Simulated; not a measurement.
Reactions of C2H4F3GaO, SMILES `FC(F)(F)C[O][GaH2]`.

Program: an electronic-structure code. Geometries: PBE0-D4/def2-TZVP. ΔE: electronic, gas phase. CBS: MP2 limit from def2 TZ/QZ plus the TZ coupled-cluster correction, frozen cores. This one scheme is used for every species, atoms too. For atomizations the MP2-based limit and the directly extrapolated one differ by several kJ/mol either way, and by 10 to 25 for some Ge, Se and Sn compounds, so smaller differences from it don't rank the levels. Functionals use def2-TZVPP. No spin–orbit coupling; open shells (•) take unrestricted orbitals. Spin–orbit coupling would lower the free atoms: a little for C, F, O; clearly for Ga. def2 core potentials past Kr. Bonds to Ga, Ge, Sb, Sn are less sure, by a few kJ/mol each and by 10 to 20 or more in all where they break to atoms, as the def2 sets lack core-valence functions. Scalar relativity is left out up to krypton. One conformer a species, not always the lowest.

| reaction | B2PLYP (kJ/mol) | MP2/CBS(def2) (kJ/mol) | CCSD(T)/CBS(def2) (kJ/mol) |
| --- | --- | --- | --- |
| `FC(F)(F)C[O][GaH2]` + `[OH][SnH]([F])[F]` → `[F][SnH]([F])[O]C(F)(F)F` + `C[O][GaH2]` | 21 | 29 | 26 |
| `FC(F)(F)C[O][GaH2]` + H₂ → `CC(F)(F)F` + `[OH][GaH2]` | -119 | -119 | -115 |
| `FC(F)(F)C[O][GaH2]` + `C[SiH2]N` → `C[SiH](N)[GaH2]` + `OCC(F)(F)F` | 75 | 75 | 69 |
| `FC(F)(F)C[O][GaH2]` + NH₃ → `[NH2][GaH2]` + `OCC(F)(F)F` | 20 | 19 | 19 |
| `FC(F)(F)C[O][GaH2]` + `[OH][GeH3]` → `FC(F)(F)[O][GeH3]` + `C[O][GaH2]` | 2 | 10 | 9 |
| `FC(F)(F)C[O][GaH2]` → `[CH2]C(F)(F)F`• + `[O][GaH2]`• | 398 | 460 | 422 |
| `FC(F)(F)C[O][GaH2]` + CH₄ → `CC[O][GaH2]` + `FC(F)F` | 35 | 34 | 37 |
| `FC(F)(F)C[O][GaH2]` + `[OH][SbH2]` → `[GaH2][O][SbH2]` + `OCC(F)(F)F` | -7 | -8 | -6 |
| `FC(F)(F)C[O][GaH2]` → 2 C• + 3 F• + Ga• + 4 H• + O• | 3953 | 4151 | 4015 |
| `FC(F)(F)C[O][GaH2]` + H₂ → `C[O][GaH2]` + `FC(F)F` | -33 | -23 | -23 |

Largest T1 diagnostic: 0.019, for `[O][GaH2]`•.

Wall-clock times of runs on species here (2 to 12 atoms): PBE0-D4/def2-TZVPP single point (21 runs), 0.05 to 4.9 s each on 2 to 4 threads, plus one NVIDIA H100 GPU for one of the runs; PBE0-D4/def2-TZVP vibrational analysis (20 runs), 0.15 s to 4.6 min each on 2 to 4 threads. They ran on various AMD EPYC, Arm Neoverse and Intel Xeon processors (where recorded). Some hosts and some GPUs were shared, and the program was a development build.
